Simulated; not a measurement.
Results of a calculation; reference values are marked as such.
Problem. Spin polarisation of the 5f11 shell in the fermium ion Fm3+. Start: [Rn] 5f(up 5.5, down 5.5); electrons of 5f are moved from spin down to spin up, other shells keep equal spins. Code: a radial shooting solver on a logarithmic mesh with Libxc functionals. Model: non-relativistic Kohn-Sham, PBE, spin-polarised, spherical densities, point nucleus. Estimate the energy gained and the exchange splitting at a moment of 3 Bohr magnetons.

Solution. At moment 3 the spin-polarisation energy is -1.450 eV and the 5f exchange splitting 1.935 eV, that is 0.645 eV per Bohr magneton; E = -I m^2/4 would give I = 0.644 eV.

Timing: two timed runs behind this took 0.2 s of wall time each, on one thread (processor not recorded).
